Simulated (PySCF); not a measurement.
BrClH₄N₂Si, SMILES N[Si](N)(Cl)Br. Atoms are numbered in the order given.

```xyz
9

N     -1.6859    -1.3231     0.4171
Si    -0.1532    -0.5830     0.3986
N      1.0478    -1.7870     0.3616
Cl    -0.1570     0.6711     2.0488
Br     0.3050     0.7258    -1.3542
H     -1.9296    -1.9832    -0.3132
H     -2.4908    -0.8085     0.7548
H      1.0467    -2.5153     1.0675
H      1.9790    -1.5710     0.0267
```
Charge 0, spin multiplicity 1.

Geometry: PBE0-D3(BJ)/def2-SVP. The structure was generated by enumeration, and PubChem lists no compound with its InChIKey, so it may never have been made. One conformer was computed; it need not be the lowest.

All values below come from CAM-B3LYP/def2-TZVP in PySCF.

ESP charges are fitted to the potential on shells at 1.4 to 2.0 van der Waals radii. Atomic charges (e):

```csv
atom,meta-Löwdin,Mulliken,IAO,ESP fit
N1,-0.74,-0.59,-0.87,[?]
Si2,1.11,0.67,1.25,0.48
N3,-0.74,-0.59,-0.87,[?]
Cl4,-0.33,-0.24,-0.35,-0.15
Br5,-0.30,-0.23,-0.30,[?]
H6,0.25,0.24,0.28,[?]
H7,0.25,0.24,0.28,[?]
H8,0.25,0.24,0.28,[?]
H9,0.25,0.24,0.28,[?]
```

### Question
What belongs in the gaps? (Estimate from the structure and the level; the computed values follow.)

### Answer

- N1, ESP fit: -0.82
- N3, ESP fit: -0.84
- Br5, ESP fit: -0.16
- H6, ESP fit: 0.38
- H7, ESP fit: 0.36
- H8, ESP fit: 0.39
- H9, ESP fit: 0.36

### Question
Give the Mayer and Wiberg (Löwdin basis) orders of the bonds. (Estimate from the structure and the level; the computed values follow.)

### Answer

```json
[
 {"bond": "N1–Si2", "Mayer": "1.21", "Wiberg": "1.56"},
 {"bond": "Si2–N3", "Mayer": "1.22", "Wiberg": "1.56"},
 {"bond": "Si2–Cl4", "Mayer": "1.16", "Wiberg": "1.75"},
 {"bond": "Si2–Br5", "Mayer": "1.11", "Wiberg": "1.68"},
 {"bond": "N1–H6", "Mayer": "0.91", "Wiberg": "0.94"},
 {"bond": "N1–H7", "Mayer": "0.92", "Wiberg": "0.95"},
 {"bond": "N3–H8", "Mayer": "0.91", "Wiberg": "0.94"},
 {"bond": "N3–H9", "Mayer": "0.91", "Wiberg": "0.95"}
]
```
